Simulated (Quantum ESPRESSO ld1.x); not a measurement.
The run below uses ld1.x (Quantum ESPRESSO 7.5).

```
 &input
    atom='Po',
    iswitch=1,
    rel=1,
    lsd=1,
    dft='SLA-VWN',
    config='[Hg] 6p2 7s0 5f0',
    verbosity='high',
    prefix='ld1',
    max_out_wfc=37,
    file_charge='ld1.rho',
 /
```

Command: `OMP_NUM_THREADS=1 ld1.x < ld1.in > ld1.out`

It prints:

```
     Program LD1 v.7.5 starts

     --------------------------- All-electron run ----------------------------

     scalar relativistic calculation

     atomic number is 84.00
     dft =SLA-VWN   lsd =1 sic =0 latt =0  beta=0.20 tr2=1.0E-14
     Exchange-correlation= SLA-VWN
                           (   1   2   0   0   0   0   0)
     mesh =2131 r(mesh) = 100.40211 a.u. xmin = -8.00 dx = 0.00800
     1 Ry =  13.60569312 eV, c = 137.03599908

     n l     nl                  e(Ry)          e(Ha)          e(eV)
     1 0     1S 1( 1.00)   -6852.781857780   -3426.390928890 -93236.8469958
     2 0     2S 1( 1.00)   -1238.005638228    -619.002819114 -16843.9247983
     2 1     2P 1( 3.00)   -1056.338618775    -528.169309387 -14372.2190810
     3 0     3S 1( 1.00)    -301.466945396    -150.733472698  -4101.6667458
     3 1     3P 1( 3.00)    -249.771693691    -124.885846845  -3398.3170152
     4 0     4S 1( 1.00)     -71.095489989     -35.547744995   -967.3034192
     4 1     4P 1( 3.00)     -54.162354715     -27.081177358   -736.9163771
     3 2     3D 1( 5.00)    -198.652130464     -99.326065232  -2702.7999253
     5 0     5S 1( 1.00)     -14.007226759      -7.003613379   -190.5780288
     5 1     5P 1( 3.00)      -9.166167761      -4.583083880   -124.7120657
     4 2     4D 1( 5.00)     -35.076321685     -17.538160842   -477.2376687
     6 0     6S 1( 1.00)      -2.561722384      -1.280861192    -34.8540086
     5 2     5D 1( 5.00)      -3.802448343      -1.901224172    -51.7349453
     4 3     4F 1( 7.00)     -14.108896004      -7.054448002   -191.9613093
     6 1     6P 1( 2.00)      -1.620356963      -0.810178482    -22.0460796
     7 0     7S 1( 0.00)      -0.795680951      -0.397840476    -10.8257908
     5 3     5F 1( 0.00)      -0.401687386      -0.200843693     -5.4652353
     1 0     1S 2( 1.00)   -6852.778728134   -3426.389364067 -93236.8044148
     2 0     2S 2( 1.00)   -1238.004200631    -619.002100316 -16843.9052388
     2 1     2P 2( 3.00)   -1056.336435169    -528.168217584 -14372.1893715
     3 0     3S 2( 1.00)    -301.465055778    -150.732527889  -4101.6410362
     3 1     3P 2( 3.00)    -249.769619355    -124.884809678  -3398.2887924
     4 0     4S 2( 1.00)     -71.092494552     -35.546247276   -967.2626642
     4 1     4P 2( 3.00)     -54.159100376     -27.079550188   -736.8720995
     3 2     3D 2( 5.00)    -198.650244465     -99.325122232  -2702.7742650
     5 0     5S 2( 1.00)     -13.998996086      -6.999498043   -190.4660448
     5 1     5P 2( 3.00)      -9.156494015      -4.578247007   -124.5804476
     4 2     4D 2( 5.00)     -35.072734453     -17.536367227   -477.1888620
     6 0     6S 2( 1.00)      -2.473654619      -1.236827309    -33.6557856
     5 2     5D 2( 5.00)      -3.779548093      -1.889774047    -51.4233715
     4 3     4F 2( 7.00)     -14.104963881      -7.052481941   -191.9078101
     6 1     6P 2( 0.00)      -1.519151336      -0.759575668    -20.6691069
     7 0     7S 2( 0.00)      -0.756518009      -0.378259005    -10.2929519
     5 3     5F 2( 0.00)      -0.353775647      -0.176887824     -4.8133629

     final scf error:  6.3E-16 reached in  23 iterations

     Etot =  -44360.163818 Ry,  -22180.081909 Ha, -603550.775800 eV
     Total magnetization:    2.00 Bohr mag.

     Ekin =   50509.805917 Ry,   25254.902959 Ha,  687220.919010 eV
     Encl = -110952.715660 Ry,  -55476.357830 Ha,-1509588.600432 eV
     Eh   =   16864.033951 Ry,    8432.016976 Ha,  229446.870759 eV
     Exc  =    -781.288027 Ry,    -390.644014 Ha,  -10629.965138 eV

     normalization and overlap integrals

     s(1S/1S) =  1.000000  <r> =   0.0155  <r2> =    0.0003  r(max) =   0.0095
     s(1S/2S) = -0.043258
     s(1S/3S) = -0.018970
     s(1S/4S) = -0.009488
     s(1S/5S) = -0.004471
     s(1S/6S) = -0.001734
     s(1S/7S) = -0.000805
     s(2S/2S) =  1.000000  <r> =   0.0654  <r2> =    0.0051  r(max) =   0.0553
     s(2S/3S) = -0.012309
     s(2S/4S) = -0.005861
     s(2S/5S) = -0.002732
     s(2S/6S) = -0.001057
     s(2S/7S) = -0.000491
     s(2P/2P) =  1.000000  <r> =   0.0597  <r2> =    0.0044  r(max) =   0.0464
     s(2P/3P) = -0.009504
     s(2P/4P) = -0.004297
     s(2P/5P) = -0.001875
     s(2P/6P) = -0.000643
     s(3S/3S) =  1.000000  <r> =   0.1688  <r2> =    0.0326  r(max) =   0.1565
     s(3S/4S) = -0.004306
     s(3S/5S) = -0.001934
     s(3S/6S) = -0.000744
     s(3S/7S) = -0.000345
     s(3P/3P) =  1.000000  <r> =   0.1712  <r2> =    0.0340  r(max) =   0.1565
     s(3P/4P) = -0.003587
     s(3P/5P) = -0.001510
     s(3P/6P) = -0.000515
     s(4S/4S) =  1.000000  <r> =   0.3703  <r2> =    0.1547  r(max) =   0.3483
     s(4S/5S) = -0.001382
     s(4S/6S) = -0.000520
     s(4S/7S) = -0.000241
     s(4P/4P) =  1.000000  <r> =   0.3957  <r2> =    0.1778  r(max) =   0.3713
     s(4P/5P) = -0.001098
     s(4P/6P) = -0.000368
     s(3D/3D) =  1.000000  <r> =   0.1552  <r2> =    0.0282  r(max) =   0.1271
     s(3D/4D) = -0.002631
     s(3D/5D) = -0.000905
     s(5S/5S) =  1.000000  <r> =   0.8083  <r2> =    0.7316  r(max) =   0.7506
     s(5S/6S) = -0.000320
     s(5S/7S) = -0.000146
     s(5P/5P) =  1.000000  <r> =   0.9203  <r2> =    0.9540  r(max) =   0.8396
     s(5P/6P) = -0.000217
     s(4D/4D) =  1.000000  <r> =   0.4145  <r2> =    0.1982  r(max) =   0.3743
     s(4D/5D) = -0.000727
     s(6S/6S) =  1.000000  <r> =   1.9729  <r2> =    4.3554  r(max) =   1.7668
     s(6S/7S) = -0.000069
     s(5D/5D) =  1.000000  <r> =   1.1723  <r2> =    1.5817  r(max) =   1.0012
     s(4F/4F) =  1.000000  <r> =   0.4290  <r2> =    0.2191  r(max) =   0.3346
     s(4F/5F) = -0.000095
     s(6P/6P) =  1.000000  <r> =   2.4626  <r2> =    6.8041  r(max) =   2.1753
     s(7S/7S) =  1.000000  <r> =   4.4085  <r2> =   21.6605  r(max) =   4.1255
     s(5F/5F) =  1.000000  <r> =   4.3618  <r2> =   22.8646  r(max) =   3.5722
     s(1S/1S) =  1.000000  <r> =   0.0155  <r2> =    0.0003  r(max) =   0.0095
     s(1S/2S) = -0.043258
     s(1S/3S) = -0.018970
     s(1S/4S) = -0.009488
     s(1S/5S) = -0.004471
     s(1S/6S) = -0.001759
     s(1S/7S) = -0.000761
     s(2S/2S) =  1.000000  <r> =   0.0654  <r2> =    0.0051  r(max) =   0.0553
     s(2S/3S) = -0.012309
     s(2S/4S) = -0.005861
     s(2S/5S) = -0.002732
     s(2S/6S) = -0.001072
     s(2S/7S) = -0.000464
     s(2P/2P) =  1.000000  <r> =   0.0597  <r2> =    0.0044  r(max) =   0.0464
     s(2P/3P) = -0.009504
     s(2P/4P) = -0.004297
     s(2P/5P) = -0.001876
     s(2P/6P) = -0.000645
     s(3S/3S) =  1.000000  <r> =   0.1688  <r2> =    0.0326  r(max) =   0.1565
     s(3S/4S) = -0.004307
     s(3S/5S) = -0.001935
     s(3S/6S) = -0.000754
     s(3S/7S) = -0.000326
     s(3P/3P) =  1.000000  <r> =   0.1712  <r2> =    0.0340  r(max) =   0.1565
     s(3P/4P) = -0.003587
     s(3P/5P) = -0.001511
     s(3P/6P) = -0.000517
     s(4S/4S) =  1.000000  <r> =   0.3703  <r2> =    0.1547  r(max) =   0.3483
     s(4S/5S) = -0.001382
     s(4S/6S) = -0.000528
     s(4S/7S) = -0.000227
     s(4P/4P) =  1.000000  <r> =   0.3957  <r2> =    0.1778  r(max) =   0.3713
     s(4P/5P) = -0.001099
     s(4P/6P) = -0.000369
     s(3D/3D) =  1.000000  <r> =   0.1552  <r2> =    0.0282  r(max) =   0.1271
     s(3D/4D) = -0.002631
     s(3D/5D) = -0.000909
     s(5S/5S) =  1.000000  <r> =   0.8082  <r2> =    0.7314  r(max) =   0.7506
     s(5S/6S) = -0.000325
     s(5S/7S) = -0.000138
     s(5P/5P) =  1.000000  <r> =   0.9196  <r2> =    0.9522  r(max) =   0.8396
     s(5P/6P) = -0.000218
     s(4D/4D) =  1.000000  <r> =   0.4145  <r2> =    0.1981  r(max) =   0.3743
     s(4D/5D) = -0.000730
     s(6S/6S) =  1.000000  <r> =   1.9600  <r2> =    4.3054  r(max) =   1.7527
     s(6S/7S) = -0.000067
     s(5D/5D) =  1.000000  <r> =   1.1658  <r2> =    1.5616  r(max) =   0.9932
     s(4F/4F) =  1.000000  <r> =   0.4290  <r2> =    0.2190  r(max) =   0.3346
     s(4F/5F) = -0.000079
     s(6P/6P) =  1.000000  <r> =   2.4747  <r2> =    6.8986  r(max) =   2.1580
     s(7S/7S) =  1.000000  <r> =   4.5513  <r2> =   23.0464  r(max) =   4.2257
     s(5F/5F) =  1.000000  <r> =   5.0753  <r2> =   30.8525  r(max) =   4.2938

     ------------------------ End of All-electron run ------------------------
```

Run on one thread of a shared host, so times are rough (Intel(R) Xeon(R) Processor @ 2.60GHz): 0.75 s of CPU time, 2.2 s wall, 23 iterations on 2131 mesh points.
